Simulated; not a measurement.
Fr32+, configuration [Kr] 4d10 4f8 5d1 (not the ground configuration). Method: Dirac Kohn-Sham, LDA (Slater exchange, Perdew-Wang correlation), spin-unpolarised, spherical densities, finite nucleus; open shells fill j = l - 1/2 first; Fermi nuclear charge, rms radius 5.6951 fm; computed with a radial shooting solver on a logarithmic mesh with Libxc functionals.

Spin-orbit splittings of the eigenvalues, e(l+1/2) - e(l-1/2), with zeta = 2 splitting/(2l+1) and mean radii in bohr:

| shell | occ. | splitting (eV) | zeta (eV) | <r> j=l-1/2 | <r> j=l+1/2 |
|---|---|---|---|---|---|
| 2p | 6 | 2907 | 1938 | 0.05012 | 0.05967 |
| 3p | 6 | ? | ? | 0.1503 | 0.1674 |
| 3d | 10 | 138.5 | 55.40 | 0.1448 | 0.1499 |
| 4p | 6 | 182.7 | 121.8 | 0.3381 | 0.3690 |
| 4d | 10 | 35.78 | 14.31 | 0.3625 | 0.3714 |
| 4f | 8 | 9.749 | 2.786 | 0.3503 | 0.3542 |
| 5d | 1 | 12.61 | 5.044 | 0.7089 | 0.7205 |

Estimate the 3p splitting.

Answer. 663.1 eV (zeta = 442.1 eV).

The run behind this needed 0.12 s (wall time) on one thread (processor not recorded).
